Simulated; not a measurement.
**What each rung costs, and what it gives**

Saddle point of CH₅AlBrF, singlet (CH₄AlF ([CH3][AlH][F]) + HBr → CH₃AlBrF ([CH3][Al]([F])[Br]) + H₂; bonds formed: H2–H5; dative contacts that become bonds: Al1–Br6; bonds broken: Al1–H2, H5–Br6), PBE0-D4/def2-TZVP structure:

| atom | x (Å) | y (Å) | z (Å) |
| --- | --- | --- | --- |
| Al1 | -0.5931 | 0.1652 | -0.4062 |
| H2 | 0.0142 | 0.7762 | -1.7861 |
| C3 | 0.2986 | -1.2454 | 0.5718 |
| F4 | -2.2043 | 0.4820 | -0.2173 |
| H5 | 0.4813 | 1.9273 | -0.9266 |
| Br6 | 0.5785 | 2.5011 | 0.4550 |
| H7 | 1.3846 | -1.1764 | 0.4720 |
| H8 | 0.0493 | -1.2016 | 1.6352 |
| H9 | -0.0092 | -2.2283 | 0.2022 |

Barriers are electronic and count from the start structure reached by relaxing down the imaginary mode.

Program: an electronic-structure code. Basis: as named in each row. Cores are frozen in the correlated methods. Filled d shells of the heavier atoms are correlated. The def2 sets are not built for correlating such inner shells, so the correlated values are less sure here. B3LYP uses VWN-RPA correlation. Extrapolation: Hartree–Fock as exp(−7.88 √X), correlation as X^−2.97.

Times are rough, for one single point on 4 threads of a shared host (Arm Neoverse V2).

The estimate by CCSD(T) at an estimated basis limit (MP2 extrapolated from triple and quadruple zeta, plus CCSD(T) − MP2 in triple zeta) is 5.68 kcal/mol.

```
      method       basis  time (s)  barrier (kcal/mol)  method less estimate
          HF      STO-3G   under 1               17.97                 12.29
      PBE-D4      STO-3G   under 1                3.72                 -1.96
       SPW92    def2-SVP   under 1               -0.75                 -6.43
      PBE-D4    def2-SVP   under 1                1.44                 -4.24
    B3LYP-D4       6-31G   under 1                8.10                  2.42
     PBE0-D4    def2-SVP         1                3.60                 -2.08
       SPW92  def2-TZVPP         1               -0.68                 -6.36
      PBE-D4  def2-TZVPP         2                1.25                 -4.43
     BLYP-D4  def2-TZVPP         2                2.93                 -2.75
    B3LYP-D4  def2-TZVPP         2                4.19                 -1.49
    BHLYP-D4  def2-TZVPP         3                6.30                  0.62
     PBE0-D4  def2-TZVPP         3                2.99                 -2.69
CAM-B3LYP-D4  def2-TZVPP         3                5.40                 -0.28
   r2SCAN-D4  def2-TZVPP         4                2.17                 -3.51
     wB97M-V    def2-SVP         4                5.92                  0.24
  RPA on PBE  def2-TZVPP         4                6.59                  0.91
  r2SCAN0-D4  def2-TZVPP         5                3.51                 -2.17
      B2PLYP  def2-TZVPP         5                4.95                 -0.73
     CCSD(T)    def2-SVP         5                7.55                  1.87
    PBE-QIDH  def2-TZVPP         5                4.58                 -1.10
     wB97X-V  def2-TZVPP         7                5.92                  0.24
      B97M-V  def2-TZVPP         8                4.75                 -0.93
     wB97M-V  def2-TZVPP         8                5.71                  0.03
         MP2  def2-QZVPP        18                5.12                 -0.56
     CCSD(T)  def2-TZVPP       130                5.86                  0.18
```

All methods are single points on the PBE0-D4 structures; a negative value means that the method puts the saddle structure below the start.

No T1 diagnostic of these runs exceeds 0.010.

Labels in which every atom is bracketed show which atoms are joined, not bond orders.
